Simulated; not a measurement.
Input for Al(H)(Cl)2(HOMe) (CH5AlCl2O), SMILES CO.[Cl][AlH][Cl] (of its parts, which are bonded in the computed structure), neutral, multiplicity 1, PBE0/def2-SVPD. Geometry: B3LYP-D3(BJ)/def2-SVP. The structure was generated by enumeration; whether it is a known compound was not checked.

Input:
```yaml
crystal:
  periodic: [false, false, false]
  atoms:
    - {symbol: Al, position_ang: [0.55101162, -0.58010283, -0.11371528]}
    - {symbol: H, position_ang: [1.51542710, -1.42176881, -1.02108084]}
    - {symbol: Cl, position_ang: [1.36180574, 0.45453352, 1.59018799]}
    - {symbol: Cl, position_ang: [-1.45178021, -1.29088890, 0.13412153]}
    - {symbol: C, position_ang: [-0.92375267, 1.37508144, -1.91837797]}
    - {symbol: O, position_ang: [0.20176213, 1.10417429, -1.05811124]}
    - {symbol: H, position_ang: [-1.86141324, 1.34303596, -1.34654422]}
    - {symbol: H, position_ang: [-0.93595939, 0.58708803, -2.68057853]}
    - {symbol: H, position_ang: [-0.77992834, 2.35161260, -2.40019658]}
    - {symbol: H, position_ang: [0.35670786, 1.81552737, -0.41140502]}
basis:
  gaussian:
    orbitals: def2-SVPD
hamiltonian:
  xc: {name: PBE0}
```

Log of the run:

```
WARN dft: RAYON_NUM_THREADS=1 ignored (pool sized by the plan → 1); use --threads N
Functional definition: PBE0
integrals: 0.12 GiB planned
1491 factors; their error is unknown
mean field: 0.92 GiB planned
mean field evaluation 1: about -34782.3104 eV, gradient 4.0e1 eV
mean field evaluation 2: about -34781.1938 eV, gradient 4.8e1 eV
mean field evaluation 4: about -34785.5915 eV, gradient 1.6e0 eV
mean field evaluation 8: about -34785.8075 eV, gradient 2.1e-2 eV
mean field -34785.80747313 eV, -1278.3548459702 hartree, gradient 2.2e-5 eV, S^2 0.000000; 0 other end points of the search recorded, 0 dependent functions left out
reference -34785.80751360 eV, -1278.3548474576 hartree; 33, 33 occupied and 128, 128 virtual orbitals, 1491 factors
Total energy: -34785.80751360 eV, -1278.3548474576 hartree
```

The calculation finished and met its thresholds.
